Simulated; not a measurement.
Two isomers of CH6BNSi: A = `CN1B[SiH2]1`, B = `N=CB[SiH3]`.

Isolated molecules relaxed with PBE0-D4/def2-TZVP; ΔE leaves out vibrations. CBS: MP2 limit from def2 TZ/QZ plus the TZ coupled-cluster correction, frozen cores. DFT in def2-TZVPP. B3LYP here is the variant with VWN-RPA as its local correlation; programs differ in this. One conformer a species, not always the lowest.

A:

Z-matrix (Å, degrees):
```
C
N 1 1.438
H 1 1.093 2 110.5
H 1 1.093 2 110.5 3 -119.1
H 1 1.092 2 110.5 3 120.4
B 2 1.375 1 139.2 3 -120.0
Si 2 1.759 1 146.2 3 60.0
H 6 1.189 2 135.8 1 -0.0
H 7 1.487 2 114.9 1 64.0
H 7 1.487 2 114.9 1 -64.0
```

B:

Z-matrix (Å, degrees):
```
Si
B 1 2.019
H 1 1.492 2 109.3
H 1 1.489 2 114.1 3 121.4
H 1 1.490 2 108.7 3 -117.5
C 2 1.556 1 122.3 3 -127.4
H 2 1.195 1 118.8 3 55.9
N 6 1.276 2 116.1 1 -124.8
H 6 1.101 2 121.4 1 47.3
H 8 1.022 6 111.7 2 170.1
```

Which is lower in electronic energy at CCSD(T)/CBS, and by how much? (Estimate.)

The calculation gave: A, by 36.6 kcal/mol.

Give E(B) − E(A) in kcal/mol with HF/def2-TZVPP, BLYP-D4, B3LYP-D4, PBE-D4, CCSD(T)/def2-TZVPP, r2SCAN-D4, B2PLYP. (Estimate.)

The calculation gave: HF/def2-TZVPP 28.2, BLYP-D4 33.4, B3LYP-D4 35.1, PBE-D4 38.1, CCSD(T)/def2-TZVPP 35.4, r2SCAN-D4 38.6, B2PLYP 36.1. None reverses the order clearly.

Does the order hold for the free energy at 298.15 K (harmonic terms from PBE0-D4)? (Best estimate.)

Computed: Yes: G(B) − G(A) = +31.1 kcal/mol, for one conformer each. Modes under 60 cm⁻¹, often nearly free rotors, make the harmonic entropy too high.

Largest T1 diagnostic: 0.014.

From r2SCAN to r2SCAN0 (25 % exact exchange), in def2-TZVPP and without D4, E(B) − E(A) moves by +1.1 kcal/mol. Leaving LDA and LC-ωPBE aside and taking each functional with its dispersion term where it has one, the values, not all of them listed here, spread over 6.8 kcal/mol, from BLYP-D4 to PBE-QIDH. LDA lies +8.4 kcal/mol from PBE without D4.

Wall-clock times of runs on species here (10 atoms): BLYP-D4/def2-TZVPP single point (2 runs), 2.4 to 4.6 s each; PBE0-D4/def2-TZVPP single point (2 runs), 2.8 to 5.5 s each; PBE-D4/def2-TZVPP single point (2 runs), 2.7 to 6 s each; r2SCAN-D4/def2-TZVPP single point (2 runs), 4.8 to 9.5 s each; PBE0-D4/def2-TZVP relaxation (2 runs), 20 s to 2.4 min each; PBE0-D4/def2-TZVP vibrational analysis (2 runs), 1.9 to 4 min each. They ran on 2 threads of Arm Neoverse N1 or Arm Neoverse V2. The hosts were shared, and the program was a development build.
